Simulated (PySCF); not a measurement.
Geometry:
| atom | x (Å) | y (Å) | z (Å) |
| --- | --- | --- | --- |
| W1 | 0.010 | -0.006 | 0.173 |
| Br2 | 0.009 | -0.031 | 2.901 |
| C3 | 0.008 | 0.002 | -1.799 |
| O4 | 0.008 | 0.003 | -2.965 |
| C5 | 2.068 | 0.001 | 0.203 |
| O6 | 3.218 | 0.005 | 0.196 |
| C7 | -2.047 | -0.014 | 0.205 |
| O8 | -3.198 | -0.018 | 0.201 |
| C9 | 0.002 | 2.051 | 0.236 |
| O10 | -0.001 | 3.201 | 0.260 |
| C11 | 0.018 | -2.063 | 0.216 |
| O12 | 0.021 | -3.213 | 0.226 |

Total charge -1.

Geometry: PBE0-D3(BJ)/def2-SVP; GIAO shifts from PySCF, gas phase, scalar relativity only through the core potential, averaged over equivalent atoms.

At B3LYP/pcSseg-1 (def2-TZVP on W) (251 basis functions, 73 s wall time on 1 thread of an Arm Neoverse V1, shared host):
| atoms | δ (ppm) |
| --- | --- |
| Br2 | -926.3 |
| C3 | 223.2 |
| C5/C7/C9/C11 | 217.6 |
| O6/O8/O10/O12 | 399.7 |
| O4 | 391.9 |

Chemical shifts δ = σref − σ; ⁷⁹Br (σ = 2544.71 ppm) against HBr; ¹³C (σ = 179.24 ppm) vs TMS; ¹⁷O (σ = 334.04 ppm) against H2O, all at this level.

What do these become at PBE0/pcSseg-1 (def2-TZVP on W)?

Results:


| atoms | δ at PBE0/pcSseg-1 (def2-TZVP on W) | change |
| --- | --- | --- |
| Br2 | -919.8 | +6.5 |
| C3 | 222.3 | -0.9 |
| C5/C7/C9/C11 | 217.9 | +0.3 |
| O6/O8/O10/O12 | 399.0 | -0.7 |
| O4 | 389.1 | -2.8 |

Referencing at the same level of theory: ⁷⁹Br (σref 2584.45) vs HBr; ¹³C (σref 184.41) against TMS; ¹⁷O (σref 334.56) against H2O.

The largest change is at Br2 (bromine bonded to W). Cost: 251 basis functions, 99 s wall time on 1 thread of an Arm Neoverse V1, shared host.

W is described by an effective core potential, so it has no shielding of its own here; spin–orbit effects on the atoms bonded to it, which can be large, are absent, and the values of these neighbours are rough. Relativistic effects, spin–orbit coupling among them, are left out; they matter for Br and for the light atoms bonded to it. Unscaled 17O shifts of doubly bonded oxygen tend to come out too high, by tens of ppm or more. Experimental scales use liquid or dissolved standards, which lie at an offset from isolated H2O (liquid H2O: subtract about 36 ppm).
